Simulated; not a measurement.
Consider the ligand exchange at the Al–C bond: `B[CH2][AlH2]` + `C[Si](O)(F)Cl` → `C[Si](F)(Cl)[O][AlH2]` + `BC`.

Gas-phase electronic energies from the program, PBE0-D4/def2-TZVP geometries. CCSD(T)/CBS adds triple-zeta CCSD(T) − MP2 to the extrapolated MP2 energy (def2 sets, frozen cores). This one scheme is used for every species. DFT in def2-TZVPP. B3LYP here is the variant with VWN-RPA as its local correlation; programs differ in this. Each species was taken in one conformer, which may not be the lowest.

`B[CH2][AlH2]`:

```xyz
9

B     0.421    1.311   -0.239
C     0.152    0.217    0.765
Al   -0.476   -1.295   -0.356
H     1.488    1.397   -0.783
H    -0.455    2.056   -0.584
H    -0.699    0.362    1.438
H     1.023   -0.222    1.262
H     0.573   -2.358   -0.881
H    -2.027   -1.469   -0.623
```

`C[Si](O)(F)Cl`:

Z-matrix (Å, degrees):
```
C
Si 1 1.834
H 1 1.092 2 110.0
H 1 1.091 2 110.4 3 -119.8
H 1 1.091 2 110.5 3 120.0
O 2 1.623 1 109.4 3 58.1
F 2 1.591 1 110.3 3 -62.8
Cl 2 2.049 1 112.0 3 -179.6
H 6 0.958 2 119.2 1 170.2
```

`C[Si](F)(Cl)[O][AlH2]`:

```xyz
11

C     0.353    1.254   -1.501
Si    0.759    0.255   -0.012
F     2.020   -0.666   -0.324
Cl    1.317    1.479    1.538
O    -0.455   -0.679    0.460
Al   -1.338   -1.711    1.475
H     0.087    0.597   -2.332
H    -0.491    1.915   -1.298
H     1.207    1.866   -1.800
H    -2.777   -2.115    0.972
H    -0.680   -2.195    2.823
```

`BC`:

```xyz
7

B    -0.805    0.275   -0.221
C     0.643   -0.153    0.122
H    -1.388    1.075    0.454
H    -1.398   -0.234   -1.130
H     1.229    0.588    0.669
H     0.500   -0.998    0.820
H     1.220   -0.553   -0.714
```

```
             level  ΔE (kcal/mol)  difference from CCSD(T)/CBS
            PBE-D4          -27.0                          4.2
           PBE0-D4          -28.6                          2.6
           ωB97M-V          -30.5                          0.7
            B2PLYP          -32.2                         -1.0
               PBE          -26.8                          4.4
              PBE0          -28.4                          2.8
             B3LYP          -31.9                         -0.7
     HF/def2-TZVPP          -37.6                         -6.4
    MP2/def2-TZVPP          -31.5                         -0.3
SCS-MP2/def2-TZVPP          -32.9                         -1.7
   CCSD/def2-TZVPP          -32.4                         -1.2
CCSD(T)/def2-TZVPP          -31.3                         -0.1
SCS-MP2/def2-QZVPP          -33.0                         -1.8
      HF/CBS(def2)          -38.1                         -6.9
     MP2/CBS(def2)          -31.4                         -0.2
    CCSD/CBS(def2)          -32.3                         -1.1
       CCSD(T)/CBS          -31.2                            0
```

Largest T1 diagnostic among the species: 0.012.

In def2-TZVPP, CCSD(T) changes the Hartree–Fock value by +6.3 kcal/mol (the triples alone add +1.1 kcal/mol) and MP2 changes it by +6.1 kcal/mol. From PBE to PBE0 (25 % exact exchange), in def2-TZVPP and without D4, ΔE moves by −1.6 kcal/mol.

CCSD(T)/CBS has its own doubt, a few kJ/mol and more with outer-core shells, so smaller differences from it don't rank the levels.

Wall times of runs on species here (7 to 11 atoms): PBE-D4/def2-TZVPP single point (4 runs), 1.5 to 3.9 s each on 2 to 4 threads; CCSD(T)/def2-QZVPP single point, 6.5 s on one NVIDIA H100 GPU, with 2 threads; B97M-V/def2-TZVPP single point (3 runs), 3.1 to 8.5 s each on 2 to 4 threads; MP2/def2-QZVPP single point (3 runs), 12 to 35 s each on 2 to 4 threads; PBE0-D4/def2-TZVP relaxation (4 runs), 12 s to 4.5 min each on 2 to 4 threads; CCSD(T)/def2-TZVPP single point (4 runs), 7 s to 7 min each on 2 to 4 threads. They ran on Arm Neoverse V1 or Arm Neoverse V2 (where recorded). Some hosts and some GPUs were shared, and the program was a development build.
